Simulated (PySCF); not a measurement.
## A survey of ¹⁹F NMR shifts

Computed data (PySCF): structure optimised with GFN2-xTB, PBE0/pcSseg-1 with gauge-including orbitals. One conformer, no solvent model, non-relativistic Hamiltonian, one averaged value for each set of equivalent atoms.

Shieldings were converted by a linear fit to measured shifts: ¹⁹F (scatter 6.0 ppm rms, 7.0 ppm with the 5 outliers that the fit left out vs CFCl3, solution or neat liquid, with a term for F on sp3 carbon). A few per cent of atoms miss by over 2 rms, more outside the fitted compound classes.

Task: Give the ¹⁹F shifts of `C#C[C@@H]([SiH3])/C(F)=C\F`, `FC[Si@@H](Cl)/C(F)=C/[SiH3]`, `FCC1=C(F)C=C[SiH2]1`, `OC(O)(C(F)(F)F)C(F)(F)F`.

Result: 
```csv
compound,environment,δ (ppm)
[CH:1]#[C:2][C@@H:3]([SiH3:4])/[C:5]([F:6])=[CH:7]\[F:8],F6: vinylic fluorine,-160.9
[CH:1]#[C:2][C@@H:3]([SiH3:4])/[C:5]([F:6])=[CH:7]\[F:8],F8: vinylic fluorine,-174.6
[F:1][CH2:2][Si@@H:3]([Cl:4])/[C:5]([F:6])=[CH:7]/[SiH3:8],F6: vinylic fluorine,-73.6
[F:1][CH2:2][Si@@H:3]([Cl:4])/[C:5]([F:6])=[CH:7]/[SiH3:8],F1: fluorine on an sp3 carbon,-271.1
[F:1][CH2:2][C:3]1=[C:4]([F:5])[CH:6]=[CH:7][SiH2:8]1,F5: vinylic fluorine,-95.1
[F:1][CH2:2][C:3]1=[C:4]([F:5])[CH:6]=[CH:7][SiH2:8]1,F1: fluorine on an sp3 carbon,-221.2
OC(O)(C(F)(F)F)C(F)(F)F,fluorine of a CF3 group (×6),-81.7
```

Task: Order these by ¹⁹F shift, lowest first.
A. FC(F)Oc1cnc[nH]1
B. COc1cccpc1F
C. CC(C)[C@@H](F)S(=O)(=O)Cl
D. CN[SiH2]C(CF)CF
E. NCC([SiH3])([SiH3])C(F)(F)F

Result: D (-222.9 ppm, fluorine on an sp3 carbon), C (-157.7 ppm, fluorine on an sp3 carbon), B (-106.2 ppm, aryl fluorine), A (-83.2 ppm, fluorine of a CF2 group), E (-58.8 ppm, fluorine of a CF3 group).

Timing: 9 timed runs behind this (PBE0/pcSseg-1 NMR shielding; inputs of 13 to 19 atoms) took 21 to 89 s of wall time each (median 49 s), on one thread of various Arm Neoverse and Intel Xeon processors (where recorded). Some hosts were shared, so the times are rough.
